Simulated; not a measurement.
Reactions of CH$_{8}$SeSi$_{2}$, SMILES `C[SiH2][SiH2][SeH]`.

Gas-phase electronic energies from the program, PBE0-D4/def2-TZVP geometries. CCSD(T)/CBS adds triple-zeta CCSD(T) − MP2 to the extrapolated MP2 energy (def2 sets, frozen cores). This one scheme is used for every species. Functionals use def2-TZVPP. No spin–orbit coupling; open shells (•) take unrestricted orbitals. For Se outer-core shells are correlated without core-valence functions, which leaves a few kJ/mol of doubt a bond. Scalar relativity is left out up to krypton. One conformer a species, not always the lowest.

| reaction | PBE-D4 (kcal/mol) | r2SCAN-D4 (kcal/mol) |
| --- | --- | --- |
| `C[SiH2][SiH2][SeH]` → `[SiH3][SeH]` + `C[SiH]` | 60.3 | 62.4 |
| `C[SiH2][SiH2][SeH]` + H₂ → `[SiH3][SiH2][SeH]` + CH₄ | -5.7 | -6.1 |
| `C[SiH2][SiH2][SeH]` + H₂O → `C[SiH2][SiH2]O` + H₂Se | -0.4 | -2.7 |
| `C[SiH2][SiH2][SeH]` + `NCF` → `C[SiH2]NCF` + `[SiH3][SeH]` | -4.6 | -8.0 |
| `C[SiH2][SiH2][SeH]` → `[SeH]`• + `C[SiH2][SiH2]`• | 79.2 | 76.9 |
| `C[SiH2][SiH2][SeH]` → `[CH2]` (triplet) + `[SiH3][SiH2][SeH]` | 115.6 | 109.0 |
| `C[SiH2][SiH2][SeH]` + H–F → `F[SiH2][SeH]` + `C[SiH3]` | -26.1 | -31.2 |
| `C[SiH2][SiH2][SeH]` + NH₃ → `N[SiH2][SiH2][SeH]` + CH₄ | -10.2 | -11.4 |
| `C[SiH2][SiH2][SeH]` + `COB(F)S` → `C[SiH2]B(F)S` + `CO[SiH2][SeH]` | 16.9 | 16.2 |

**Question.** Give the CCSD(T)/CBS values in the same order. (Estimate.)

**Answer.** The calculation gave: 57.4, -6.2, -1.5, -9.4, 82.1, 114.0, -30.6, -11.3, 14.9 kcal/mol.

Largest T1 diagnostic: 0.013, for `C[SiH2]B(F)S`.

Wall-clock times of runs on species here (2 to 13 atoms): PBE-D4/def2-TZVPP single point (22 runs), 0.1 to 4.5 s each; PBE0-D4/def2-TZVP vibrational analysis (18 runs), 0.15 s to 3 min each. They ran on 2 to 4 threads of various AMD EPYC and Arm Neoverse processors (where recorded). Some hosts were shared, and the program was a development build.
